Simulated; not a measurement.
A set of 12 reactions (group exchange), with CCSD(T)/CBS values in kJ/mol:

```
                                                                      reaction      ΔE
                                `CO[SiH](Cl)I` + `C#C` → `C#C[SiH](Cl)OC` + HI    42.8
                      `N=CB(O)Cl` + `C[O][SnH3]` → `C[O][SnH2][CH]=N` + `OBCl`    20.4
                     `[BH2][SnH2][SiH3]` + `CCl` → `[BH2][SnH2][CH2]Cl` + SiH₄    42.7
`[BH2][GeH2][O][SiH2]F` + `[NH2][ZnH]` → `[BH2][Zn][NH2]` + `F[SiH2][O][GeH3]`     4.1
                         `[SiH3]OB(S)S` + `CCOC=O` → `CB(S)O[SiH3]` + `O=COCS`    78.9
               `O[SiH2]S[SiH2][SiH3]` + `C=N` → `N=C[SiH2]O` + `[SiH3][SiH2]S`    75.2
          `C#C[CH](O)[GeH3]` + `CC(F)(F)Cl` → `C[C](F)(F)[GeH3]` + `C#CC(O)Cl`    16.0
                                   `[AlH2][B]1CC1` + CH₄ → `CB1CC1` + `[AlH3]`     2.8
   `[F][SnH2][O]C(F)(F)F` + `C[SiH2]F` → `F[SiH2][CH2][SnH2][F]` + `OC(F)(F)F`    41.2
       `FC([SiH3])O[SiH3]` + `C=CC[SiH3]` → `[SiH3]/C=C/C[SiH3]` + `FCO[SiH3]`   -34.3
                 `C=C([SiH3])C[SiH3]` + `C#CN` → `NC#C[SiH3]` + `C=C(C)[SiH3]`   -49.8
                    `O=C=[N][AlH][F]` + `COCF` → `O=C=[N][Al]([F])[F]` + `COC`  -221.3
```

Computed with an electronic-structure code on PBE0-D4/def2-TZVP structures; ΔE is electronic, products minus reactants. CCSD(T)/CBS adds triple-zeta CCSD(T) − MP2 to the extrapolated MP2 energy (def2 sets, frozen cores). This one scheme is used for every species. Functionals use def2-TZVPP. B3LYP here is the variant with VWN-RPA as its local correlation; programs differ in this. Elements past krypton have def2 core potentials. For Ge, I, Sn outer-core shells are correlated without core-valence functions, which leaves a few kJ/mol of doubt a bond. Scalar relativity is left out up to krypton. Each species was taken in one conformer, which may not be the lowest. Close contacts that the SMILES don't draw, and that count in the energies: Cl···B 2.10 Å in `[BH2][SnH2][CH2]Cl`.

(1) Give the mean, mean absolute and largest difference (level minus CCSD(T)/CBS, kJ/mol) for: PBE0-D4, B3LYP-D4, ωB97M-V, B2PLYP, PBE, r2SCAN, PBE0, B3LYP, HF/def2-TZVPP, SCS-MP2/def2-TZVPP, CCSD/def2-TZVPP, CCSD(T)/def2-TZVPP, HF/def2-QZVPP, MP2/def2-QZVPP. (An estimate is asked.)

The largest T1 diagnostic in the set is 0.016, for `[NH2][ZnH]` (customary mark 0.02).

CCSD(T)/CBS is a level of theory with its own doubt, and the functionals carry their triple-zeta basis error, so these figures describe this set and don't rank the functionals.

Results:

(1) The program gave:
```
             level  mean  mean absolute  largest
           PBE0-D4   1.8            2.9     14.6
          B3LYP-D4   1.0            4.1      9.8
           ωB97M-V   0.4            3.8     12.3
            B2PLYP  -0.6            4.1     -7.8
               PBE   0.3            5.0     20.5
            r2SCAN   0.6            3.6      8.5
              PBE0   1.1            4.0     15.1
             B3LYP  -0.1            7.1     15.4
     HF/def2-TZVPP   4.0           11.0     50.1
SCS-MP2/def2-TZVPP  -1.4            2.4     -8.2
   CCSD/def2-TZVPP   0.0            3.5     10.6
CCSD(T)/def2-TZVPP  -0.5            2.5    -10.3
     HF/def2-QZVPP   3.7           11.0     50.0
    MP2/def2-QZVPP  -1.8            4.0     -9.4
```

Wall-clock times of runs on species here (2 to 15 atoms): PBE0-D4/def2-TZVPP single point (48 runs), 0.25 to 14 s each on 2 to 4 threads, plus one NVIDIA H100 GPU for one of the runs; B97M-V/def2-TZVPP single point (38 runs), 0.85 to 21 s each on 2 to 4 threads, plus one NVIDIA H100 GPU for one of the runs; wB97M-V/def2-TZVPP single point (48 runs), 0.9 to 24 s each on 2 to 4 threads, plus one NVIDIA H100 GPU for one of the runs; MP2/def2-QZVPP single point (35 runs), 3.8 to 56 s each on 2 to 4 threads, plus one NVIDIA H100 GPU for 4 of the runs; PBE0-D4/def2-TZVP relaxation (48 runs), 0.85 s to 3.8 min each on 2 to 4 threads, plus one NVIDIA H100 GPU for 4 of the runs; PBE0-D4/def2-TZVP vibrational analysis (38 runs), 1.7 s to 4.9 min each on 2 to 4 threads. They ran on various AMD EPYC, Arm Neoverse and Intel Xeon processors (where recorded). Some hosts and some GPUs were shared, and the program was a development build.
